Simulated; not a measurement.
The astatine ion At64+, 21 electrons, occupied as [Ar] 3d3.

Calculated with a radial shooting solver on a logarithmic mesh with Libxc functionals: Dirac Kohn-Sham, PBE, spin-unpolarised, spherical densities, point nucleus; open shells are shared between the two j in proportion to 2j + 1.

Energy parts (hartree):
total: -18586.1356
kinetic: 22603.8028
electron-nucleus: -43147.9143
Hartree: 2194.4877
exchange-correlation: -236.5118

Orbitals (lengths in bohr, moments of r in powers of bohr; r(max) is where P^2 peaks; r(90%) holds 90 % of the orbital's charge):
| orbital | occ. | eigenvalue (hartree) | r(max) | r(90%) | small-component weight |
|---|---|---|---|---|---|
| 1s1/2 | 2 | -3697.242 | 0.009288 | 0.0281 | 1.06e-01 |
| 2s1/2 | 2 | -810.9422 | 0.05437 | 0.0993 | 2.50e-02 |
| 2p1/2 | 2 | -787.8771 | 0.03952 | 0.0865 | 2.50e-02 |
| 2p3/2 | 4 | -691.1118 | 0.04751 | 0.0985 | 2.18e-02 |
| 3s1/2 | 2 | -309.9528 | 0.1489 | 0.230 | 9.36e-03 |
| 3p1/2 | 2 | -300.7661 | 0.1380 | 0.221 | 9.27e-03 |
| 3p3/2 | 4 | -276.1023 | 0.1525 | 0.240 | 8.42e-03 |
| 3d3/2 | 1.2 | -263.1919 | 0.1166 | 0.212 | 8.21e-03 |
| 3d5/2 | 1.8 | -257.7218 | 0.1205 | 0.218 | 8.00e-03 |

The highest occupied level is 3d5/2 at -7013.0 eV. Summed over all electrons, <r^2> = 0.3325 bohr^2, which gives a Langevin (diamagnetic) susceptibility term of -0.263 x 10^-6 cm^3/mol.

Run time: the run behind this took 0.05 s of wall time on one thread (processor not recorded).
